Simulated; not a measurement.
Two members of one family (Ge nanocrystals, hexagonal, H-capped), computed with an electronic-structure code in the gas phase. The two geometries come from different levels. Binding counts from free atoms in the multiplicity of their measured ground term, without zero-point energy. The structures are stationary points that may keep the symmetry of their start.

First: Ge21H28 (singlet, charge 0, r2SCAN-D4/def2-SVP geometry).

| atom | x (Å) | y (Å) | z (Å) |
| --- | --- | --- | --- |
| Ge1 | 1.1782 | 4.0638 | -2.2989 |
| Ge2 | 2.0707 | 2.8097 | -0.4080 |
| Ge3 | -1.5703 | 2.9100 | 2.4459 |
| Ge4 | -0.6493 | 1.6958 | 4.3478 |
| Ge5 | -2.4610 | 2.7557 | -1.4544 |
| Ge6 | -0.7814 | 2.9445 | -3.1989 |
| Ge7 | -1.5666 | 1.5163 | 0.4529 |
| Ge8 | 0.7301 | 0.8220 | -0.0008 |
| Ge9 | -0.0289 | -0.5523 | 3.6646 |
| Ge10 | 1.6467 | -0.4235 | 1.9033 |
| Ge11 | -0.1616 | 0.7046 | -3.9035 |
| Ge12 | 0.7569 | -0.5529 | -2.0185 |
| Ge13 | 3.0559 | -1.2032 | -2.4729 |
| Ge14 | 2.3216 | -2.6422 | 1.1653 |
| Ge15 | 3.9921 | -2.4305 | -0.5869 |
| Ge16 | -2.8878 | -0.4885 | 0.8692 |
| Ge17 | -1.9669 | -1.7246 | 2.7736 |
| Ge18 | -2.8636 | -1.8563 | -1.1400 |
| Ge19 | -0.5757 | -2.5472 | -1.5885 |
| Ge20 | -1.3069 | -3.9612 | 2.0865 |
| Ge21 | 0.3483 | -3.7839 | 0.3140 |
| H22 | 0.7994 | 5.4879 | -1.8485 |
| H23 | 2.2524 | 4.1853 | -3.3968 |
| H24 | 2.0754 | 3.6902 | 0.8575 |
| H25 | 3.5281 | 2.3924 | -0.6889 |
| H26 | -0.7421 | 4.1830 | 2.1797 |
| H27 | -3.0155 | 3.3515 | 2.7549 |
| H28 | 0.5911 | 2.4329 | 4.8917 |
| H29 | -1.6940 | 1.6293 | 5.4791 |
| H30 | -2.8969 | 4.1582 | -0.9840 |
| H31 | -3.7107 | 2.0381 | -2.0030 |
| H32 | -1.3436 | 3.7430 | -4.3964 |
| H33 | 0.5427 | -1.3472 | 4.8612 |
| H34 | 2.8852 | 0.3436 | 2.4266 |
| H35 | 0.8962 | 0.7749 | -5.0246 |
| H36 | -1.3930 | -0.0296 | -4.4693 |
| H37 | 3.8968 | 0.0591 | -2.7522 |
| H38 | 3.0954 | -2.0788 | -3.7424 |
| H39 | 2.8896 | -3.4334 | 2.3661 |
| H40 | 5.2263 | -1.6883 | -0.0379 |
| H41 | 4.4467 | -3.8281 | -1.0490 |
| H42 | -4.3410 | -0.0740 | 1.1991 |
| H43 | -3.0528 | -1.8149 | 3.8705 |
| H44 | -3.3865 | -1.0233 | -2.3300 |
| H45 | -3.7848 | -3.0824 | -0.9786 |
| H46 | -0.5425 | -3.4556 | -2.8391 |
| H47 | -0.7126 | -4.7266 | 3.2862 |
| H48 | -2.5379 | -4.7460 | 1.5854 |
| H49 | 0.7479 | -5.1974 | -0.1692 |

| level | HOMO (eV) | LUMO (eV) | gap (eV) | binding per atom (eV) |
| --- | --- | --- | --- | --- |
| PBE-D4/def2-SVP | -5.79 | -2.02 | 3.77 | 2.93 |
| PBE-D4/def2-TZVP | -5.83 | -2.11 | 3.71 | 2.93 |
| PBE0-D4/def2-SVP | -6.71 | -1.36 | 5.35 | 2.93 |
| PBE0-D4/def2-TZVP | -6.70 | -1.43 | 5.27 | 2.93 |

Second: Ge23H30, rod (singlet, charge 0, PBE-D4/def2-SVP geometry).

Cartesian coordinates in Å:
```
Ge -4.7044 -2.1638 1.6673
Ge -3.8124 0.1244 1.6416
Ge -0.9866 -3.5996 2.0529
Ge -3.0497 -3.7088 0.7355
Ge -0.1047 -1.2980 2.0187
Ge -1.5572 0.1600 0.6851
Ge 1.3835 2.5985 1.9967
Ge -0.6597 2.4545 0.6506
Ge 2.2673 4.8909 1.9722
Ge 0.8554 6.3328 0.5946
Ge -2.5251 -3.0545 -1.5677
Ge -1.6392 -0.7532 -1.5895
Ge -0.1627 3.1506 -1.6470
Ge 0.7281 5.4403 -1.6759
Ge 0.6760 -5.1380 1.1216
Ge 2.1565 -1.2517 1.0743
Ge 3.0333 1.0500 1.0587
Ge 1.1825 -4.4681 -1.1779
Ge -0.8663 -4.5894 -2.5106
Ge 2.0530 -2.1619 -1.1993
Ge 0.6165 -0.7060 -2.5495
Ge 3.5189 1.7666 -1.2298
Ge 1.4857 1.5994 -2.5820
H -5.0512 -2.5806 3.1271
H -6.0153 -2.2294 0.8289
H -3.7626 0.6950 3.0899
H -4.7411 1.0507 0.8024
H -1.2995 -3.9928 3.5318
H -3.5989 -5.1700 0.7484
H -0.0606 -0.7497 3.4807
H 1.0479 2.1785 3.4617
H -1.7250 3.4283 1.2502
H 2.3610 5.4447 3.4232
H 3.7058 4.8784 1.3763
H -0.5764 6.3665 1.2032
H 1.4046 7.7886 0.5820
H -3.8298 -3.0949 -2.4237
H -2.5813 0.1459 -2.4518
H -1.4777 3.0855 -2.4848
H -0.1595 6.3511 -2.5730
H 2.1582 5.4232 -2.2904
H 0.1215 -6.5938 1.1428
H 1.9722 -5.1039 1.9842
H 3.0887 -2.1554 1.9419
H 4.3405 1.1097 1.9101
H 2.2586 -5.4257 -1.7794
H -1.4246 -6.0439 -2.4999
H -0.5643 -4.2016 -3.9881
H 3.4897 -2.1580 -1.8102
H 0.5590 -1.2577 -4.0085
H 4.0195 3.2424 -1.2195
H 4.6465 0.8844 -1.8422
H 1.8054 2.0094 -4.0540
```

**Question.** Estimate how these quantities change from the first to the second (second minus first).

**Answer.** 
```
            level  Δ HOMO (eV)  Δ LUMO (eV)  Δ gap (eV)  Δ binding per atom (eV)
  PBE-D4/def2-SVP        -0.05        -0.05        0.01                     0.01
 PBE-D4/def2-TZVP        -0.05        -0.04        0.01                     0.01
 PBE0-D4/def2-SVP        -0.04        -0.04        0.00                     0.01
PBE0-D4/def2-TZVP        -0.03        -0.03        0.00                     0.01
```

Wall time of the runs: PBE-D4/def2-SVP single point (5 runs, 49 to 53 atoms), 4.6 to 18 s each; PBE-D4/def2-SVP relaxation (53 atoms), 18 s; PBE-D4/def2-TZVP single point (5 runs, 49 to 53 atoms), 7.5 to 22 s each; r2SCAN-D4/def2-SVP relaxation (49 atoms), 23 s; PBE0-D4/def2-SVP single point (5 runs, 49 to 53 atoms), 13 to 31 s each; PBE0-D4/def2-TZVP single point (5 runs, 49 to 53 atoms), 17 to 65 s each. They ran on one NVIDIA H100 GPU, with 11 threads of AMD EPYC 7R13. Launch command of the longest: `dft run in.yaml --threads 11 --pin off --events-out ev --progress --plain --max-ram 174080MiB --backend cuda --devices 0, --max-vram 75GiB`. The times give a sense of scale, and aren't a controlled comparison. The hosts were shared with other jobs. The program was a development build.
